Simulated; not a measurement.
Program: an electronic-structure code. Geometries: PBE0-D4/def2-TZVP. ΔE: electronic, gas phase. CBS: MP2 limit from def2 TZ/QZ plus the TZ coupled-cluster correction, frozen cores. Functionals use def2-TZVPP. B3LYP here is the variant with VWN-RPA as its local correlation; programs differ in this. Elements past krypton have def2 core potentials. For Te outer-core shells are correlated without core-valence functions, which leaves a few kJ/mol of doubt a bond. One conformer a species, not always the lowest.

`OCCCS` + H₂Te → `SC[TeH]` + ethanol  (substitution at a C–C bond)

```tsv
level	ΔE (kJ/mol)	difference from CCSD(T)/CBS
r2SCAN-D4	0.7	3.8
PBE0-D4	1.5	4.6
ωB97X-V	5.4	8.5
ωB97M-V	4.0	7.1
PBE0	1.6	4.7
B3LYP	-1.6	1.5
MP2/def2-TZVPP	-3.0	0.1
HF/def2-QZVPP	8.6	11.7
HF/CBS(def2)	8.5	11.6
CCSD/CBS(def2)	-1.0	2.1
CCSD(T)/CBS	-3.1	0
```

Largest T1 diagnostic among the species: 0.011.

In def2-TZVPP, CCSD(T) changes the Hartree–Fock value by −5.4 kJ/mol (the triples alone add −2.1 kJ/mol) and MP2 changes it by −12.2 kJ/mol. From PBE to PBE0 (25 % exact exchange), in def2-TZVPP and without D4, ΔE moves by +5.0 kJ/mol.

CCSD(T)/CBS has its own doubt, a few kJ/mol and more with outer-core shells, so smaller differences from it don't rank the levels.

Wall-clock times of runs on species here (3 to 13 atoms): PBE0-D4/def2-TZVPP single point (4 runs), 0.25 to 2.8 s each on 2 to 4 threads; PBE0-D4/def2-TZVP vibrational analysis (3 runs), 1.5 to 85 s each on 2 threads. The processor was Arm Neoverse V2 (where recorded). Some hosts were shared, and the program was a development build.
